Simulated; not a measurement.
Reaction (ligand exchange at a P–S bond): `OCSP` + H₂Te → `P[TeH]` + `OCS`

Calculated with an electronic-structure code (gas phase, PBE0-D4/def2-TZVP geometries, no zero-point term in ΔE). CCSD(T)/CBS adds triple-zeta CCSD(T) − MP2 to the extrapolated MP2 energy (def2 sets, frozen cores). DFT in def2-TZVPP. def2 core potentials past Kr. For Te outer-core shells are correlated without core-valence functions, which leaves a few kJ/mol of doubt a bond. One conformer a species, not always the lowest.

```tsv
species	BHLYP-D4 energy (Eh)
`OCSP`	-855.88777
H₂Te	-269.15325
`P[TeH]`	-611.13463
`OCS`	-513.91216
```

Question: Work out ΔE.

Answer: ΔE = (-611.13463) + (-513.91216) − (-855.88777) − (-269.15325) = -0.00577 Eh = -0.16 eV. CCSD(T)/CBS gives -0.16 eV.

Question: What do rigid-rotor, harmonic-oscillator terms from PBE0-D4/def2-TZVP frequencies (298.15 K, 1 bar) make of the CCSD(T)/CBS value? (Best estimate.)

Answer: The calculation gave: ΔZPE = +0.04 eV, ΔH = -0.13 eV, ΔS = 19 J/(mol·K), ΔG = -0.19 eV.

Largest T1 diagnostic among the species: 0.013.

In def2-TZVPP, CCSD(T) changes the Hartree–Fock value by +0.07 eV (the triples alone add +0.02 eV) and MP2 changes it by +0.05 eV. The D4 term adds +0.04 eV with B3LYP and +0.02 eV with PBE0; it sums over pairs of atoms, weighted by their polarisabilities, and B3LYP, whose exchange is more repulsive, gets the larger term. Leaving LDA and LC-ωPBE aside and taking each functional with its dispersion term where it has one, the values, not all of them listed here, spread over 0.10 eV, from BHLYP-D4 to B97M-V. LDA lies +0.08 eV from PBE without D4.

B3LYP here is the variant with VWN-RPA as its local correlation; programs differ in this.

Wall-clock times of runs on species here (3 to 9 atoms): PBE0-D4/def2-TZVPP single point (4 runs), 0.25 to 7 s each; LC-wPBE/def2-TZVPP single point (3 runs), 1.2 to 6 s each; PBE0-D4/def2-TZVP relaxation (4 runs), 1.4 to 86 s each; PBE0-D4/def2-TZVP vibrational analysis (4 runs), 1.5 s to 4.5 min each. They ran on 2 threads of various Arm Neoverse and Intel Xeon processors (where recorded). Some hosts were shared, and the program was a development build.
